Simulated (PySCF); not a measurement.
Trends in electronic spectra. The calculation used TDDFT CAM-B3LYP/def2-SVPD, vertical, gas phase, core orbitals frozen in the response in PySCF. Geometries: GFN2-xTB; one conformer of each isolated species. Triplets are in the Tamm–Dancoff approximation.

Question: Rank by computed LUMO energy, lowest first.
A. `[H]/N=C\CC1CCC1`
B. `C1NCCC=CC1`
C. `N=C1CCCCC1`
D. `N#CC1(S)CC=CC1`
E. `ClC(=O)C(C)(C)C`
F. `CNC(=S)C#CC1=CC1`
G. `C=NC1=CC=CC=C1S`
H. `C1CC(N2CC2)C1`

Answer: F (-1.09 eV), G (-0.55 eV), E (0.15 eV), D (0.40 eV), C (1.00 eV), A (1.17 eV), B (1.33 eV), H (1.57 eV).

| SMILES | LUMO (eV) | first f ≥ 0.01 (nm) | T1 (eV) | gap (eV) | S1 (eV) | S1 mainly |
| --- | --- | --- | --- | --- | --- | --- |
| CNC(=S)C#CC1=CC1 | -1.09 | 316 | 2.41 | 6.26 | 2.74 | H→L (86%) |
| C=Nc1ccccc1S | -0.55 | 315 | 3.10 | 6.79 | 3.93 | H→L (79%) |
| CC(C)(C)C(=O)Cl | 0.15 | 156 | 4.59 | 9.93 | 5.11 | H→L (96%) |
| N#CC1(S)CC=CC1 | 0.40 | 196 | 4.44 | 9.23 | 5.20 | H→L (90%) |
| N=C1CCCCC1 | 1.00 | 176 | 4.59 | 9.50 | 5.33 | H→L (60%) |
| [H]/N=C\CC1CCC1 | 1.17 | 172 | 4.44 | 9.85 | 5.24 | H→L (91%) |
| C1=CCCNCC1 | 1.33 | 214 | 4.16 | 8.77 | 5.79 | H→L (98%) |
| C1CC(N2CC2)C1 | 1.57 | 182 | 6.61 | 9.63 | 6.82 | H→L (81%) |

H and L stand for HOMO and LUMO.

- `CNC(=S)C#CC1=CC1`: Löwdin shares by element: HOMO sulfur 67%, carbon 20% or more; LUMO carbon 46% or more, sulfur 19% (atoms not listed hold the other 35%).
- `C=Nc1ccccc1S`: Löwdin shares by element: HOMO sulfur 40%, carbon 34% or more (atoms not listed hold the other 26%); LUMO carbon 43% or more, nitrogen 21% (atoms not listed hold the other 36%).
- `CC(C)(C)C(=O)Cl`: S1 has the pattern of n→π* at C=O.
- `N#CC1(S)CC=CC1`: Löwdin shares by element: HOMO sulfur 74%, carbon 11% or more, hydrogen 6% or more; LUMO sulfur 47%, carbon 23% or more, nitrogen 8% (atoms not listed hold the other 22%).
- `N=C1CCCCC1`: Löwdin shares by element: HOMO nitrogen 55%, carbon 22% or more, hydrogen 8% or more; LUMO carbon 23% or more, nitrogen 16%, hydrogen 8% or more (atoms not listed hold the other 54%).
- `[H]/N=C\CC1CCC1`: Löwdin shares by element: HOMO nitrogen 56%, carbon 24% or more, hydrogen 8% or more; LUMO carbon 41% or more, nitrogen 33%, hydrogen 5% or more (atoms not listed hold the other 21%).
- `C1=CCCNCC1`: Löwdin shares by element: HOMO nitrogen 43%, carbon 24% or more (atoms not listed hold the other 33%); LUMO carbon 63% or more (atoms not listed hold the other 37%).
- `C1CC(N2CC2)C1`: Löwdin shares by element: HOMO nitrogen 51%, carbon 30% or more (atoms not listed hold the other 19%); LUMO carbon 21% or more, hydrogen 17% or more (atoms not listed hold the other 62%).

Timing: 8 timed runs behind this (TDDFT CAM-B3LYP/def2-SVPD; inputs of 15 to 18 atoms) took 47 to 86 s of wall time each (median 66 s), on one thread of Arm Neoverse V1 (where recorded). Some hosts were shared with other jobs.
